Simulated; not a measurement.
Reaction (ligand exchange at the Si–Se bond): `C[SiH](N)[SeH]` + H₂Te → `C[SiH](N)[TeH]` + H₂Se

Calculated with an electronic-structure code (gas phase, PBE0-D4/def2-TZVP geometries, no zero-point term in ΔE). CCSD(T)/CBS adds triple-zeta CCSD(T) − MP2 to the extrapolated MP2 energy (def2 sets, frozen cores). DFT in def2-TZVPP. B3LYP here is the variant with VWN-RPA as its local correlation; programs differ in this. def2 core potentials past Kr. For Se, Te outer-core shells are correlated without core-valence functions, which leaves a few kJ/mol of doubt a bond. Scalar relativity is left out up to krypton. One conformer a species, not always the lowest.

`C[SiH](N)[SeH]`:

Cartesian coordinates in Å:
```
C 1.496 -0.061 -0.163
Si -0.347 0.195 -0.169
N -0.870 0.278 1.457
Se -1.514 -1.550 -1.080
H 1.758 -0.973 0.378
H 2.006 0.784 0.309
H 1.869 -0.151 -1.185
H -0.676 1.372 -1.025
H -0.270 0.644 2.177
H -1.844 0.362 1.694
H -1.607 -0.900 -2.393
```

H₂Te:

Z-matrix (Å, degrees):
```
Te
H 1 1.656
H 1 1.656 2 90.4
```

`C[SiH](N)[TeH]`:

Z-matrix (Å, degrees):
```
C
Si 1 1.862
H 1 1.092 2 110.9
H 1 1.095 2 110.7 3 -120.7
H 1 1.092 2 110.2 3 119.9
N 2 1.714 1 107.8 3 58.5
Te 2 2.507 1 113.7 3 -57.5
H 2 1.492 1 109.2 3 -174.4
H 6 1.007 2 120.6 1 33.5
H 6 1.006 2 121.2 1 -176.4
H 7 1.657 2 91.7 1 -98.6
```

H₂Se:

```xyz
3

Se    0.540   -0.263    0.328
H    -0.555    0.636    0.709
H     0.014   -0.373   -1.037
```

```json
{"level": "PBE0-D4", "ΔE (kJ/mol)": "3.8"}
{"level": "B3LYP-D4", "ΔE (kJ/mol)": "5.1"}
```

Problem. What does CCSD(T)/CBS give? (An estimate is asked.)

Solution. The calculation gave: +3.5 kJ/mol. The listed levels differ from it by 0.3, 1.6 kJ/mol.

Largest T1 diagnostic among the species: 0.010.

CCSD(T)/CBS has its own doubt, a few kJ/mol and more with outer-core shells, so smaller differences from it don't rank the levels.

Wall times of runs on species here (3 to 11 atoms): PBE0-D4/def2-TZVPP single point (4 runs), 0.25 to 3.1 s each on 2 to 4 threads; B3LYP-D4/def2-TZVPP single point (4 runs), 0.35 to 4.8 s each on 2 to 4 threads; PBE0-D4/def2-TZVP vibrational analysis (2 runs), 1.5 to 4.5 s each on 2 threads; PBE0-D4/def2-TZVP relaxation (4 runs), 1.4 to 36 s each on 2 to 4 threads; CCSD(T)/def2-TZVPP single point (4 runs), 0.75 s to 2.7 min each on 2 to 4 threads. They ran on AMD EPYC 7R13 or Arm Neoverse V2 (where recorded). Some hosts were shared, and the program was a development build.
